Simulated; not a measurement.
The numbers below are computed, except where a source is named.
Al10+, 3 electrons, occupied as 1s1 2s1 2p1 (not the ground configuration). Level of theory: non-relativistic Kohn-Sham, AM05, spin-polarised, spherical densities, point nucleus; open shells are filled with parallel spins first (a radial shooting solver on a logarithmic mesh with Libxc functionals).

Normalised radial functions P(r) = r R(r), r in bohr:

r	2s up
0.005138	0.1472
0.006853	0.1920
0.00914	0.2483
0.01219	0.3179
0.01626	0.4011
0.02186	0.4990
0.02916	0.5999
0.03889	0.6933
0.05186	0.7557
0.06917	0.7516
0.09226	0.6356
0.1231	0.3638
0.1641	-0.0796
0.2189	-0.6450
0.292	-1.1895
0.3925	-1.5038
0.5236	-1.4059
0.6983	-0.9635
0.9314	-0.4551
1.242	-0.1345
1.657	-0.0216

2s up: eigenvalue -443.38 eV, 1 radial node at r = 0.157 bohr, <r> = 0.492 bohr, 90 % of the charge inside 0.751 bohr.

Time and hardware: the run behind this took 0.08 s on one thread (processor not recorded).
